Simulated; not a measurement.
Input:
A basis named .json is the Basis Set Exchange file of that set.

Input:
```yaml
crystal:
  periodic: [false, false, false]
  atoms:
    - {symbol: O, position_ang: [-0.00000000, -0.00000000, -0.89733765]}
    - {symbol: Si, position_ang: [0.00000000, 0.00000000, 0.64592666]}
    - {symbol: H, position_ang: [-0.00000000, -0.00000000, -1.86427210]}
basis:
  gaussian:
    orbitals: aug-cc-pV_Q+d_Z.json
total_charge: 1
magnetization: {spin_polarized: true, initial_magnetization: 2}
correlation: {method: ccsd_t, electrons: outside_noble_gas}
```

Question: What final total energy does it print?

Answer: -364.36885 Eh (CCSD(T)/aug-cc-pV(Q+d)Z). The basis has 215 functions.

This state (charge 1, triplet) is run at the relaxed geometry of the species with charge 1 and multiplicity 1, and is a spin state other than that species' own.
